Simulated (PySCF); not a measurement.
Excitation energy of At(2+) by level of theory

At(2+) [Xe] 4f14 5d10 6s2 6p3 (4S) → At(2+) [Xe] 4f14 5d10 6s2 6p2 7s1 (4P), as a difference of total energies. Computed with PySCF 2.14 in aug-cc-pwCVTZ-DK3, with the spin-free X2C one-electron Hamiltonian (Gaussian nucleus). The calculations carry no spin-orbit coupling.

```
method  excitation energy (eV)
   UHF                  13.552
  MN15                  13.590
```

Spin-orbit coupling is strong in these open shells (close to jj coupling). The scalar numbers leave it out and a first-order estimate fails, so it can dominate the gap to the real levels.

The promoted electron is Rydberg-like, and one or two diffuse shells describe it only roughly, which tends to raise the upper state.
